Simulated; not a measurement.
Reaction (redistribution): `[NH2][AlH][CH2][GeH3]` + `BSB` → `B[S][AlH][NH2]` + `B[CH2][GeH3]`

Isolated molecules relaxed with PBE0-D4/def2-TZVP; ΔE leaves out vibrations. CBS: MP2 limit from def2 TZ/QZ plus the TZ coupled-cluster correction, frozen cores. Functionals use def2-TZVPP. B3LYP here is the variant with VWN-RPA as its local correlation; programs differ in this. For Ge outer-core shells are correlated without core-valence functions, which leaves a few kJ/mol of doubt a bond. Scalar relativity is left out up to krypton. Each species was taken in one conformer, which may not be the lowest.

Task: Is it downhill or uphill in electronic energy at CCSD(T)/CBS, and by how much? (Estimate.)

Result: Computed: Downhill: ΔE = -0.48 eV.

Task: What do these levels give: r2SCAN-D4, B3LYP-D4, ωB97X-V, B2PLYP, PBE, r2SCAN, B3LYP, MP2/def2-TZVPP, SCS-MP2/def2-TZVPP, HF/def2-QZVPP, HF/CBS(def2), MP2/CBS(def2)? (Estimate.)

Result: Computed: r2SCAN-D4 -0.51, B3LYP-D4 -0.49, ωB97X-V -0.47, B2PLYP -0.48, PBE -0.49, r2SCAN -0.51, B3LYP -0.49, MP2/def2-TZVPP -0.48, SCS-MP2/def2-TZVPP -0.47, HF/def2-QZVPP -0.50, HF/CBS(def2) -0.50, MP2/CBS(def2) -0.49 eV.

Largest T1 diagnostic among the species: 0.014.

Wall-clock times of runs on species here (7 to 12 atoms): PBE0-D4/def2-TZVPP single point (4 runs), 1.7 to 3.5 s each on 2 to 4 threads; PBE0-D4/def2-TZVP vibrational analysis (3 runs), 49 s to 2 min each on 2 threads. They ran on Arm Neoverse V1 or Arm Neoverse V2. The hosts were shared, and the program was a development build.
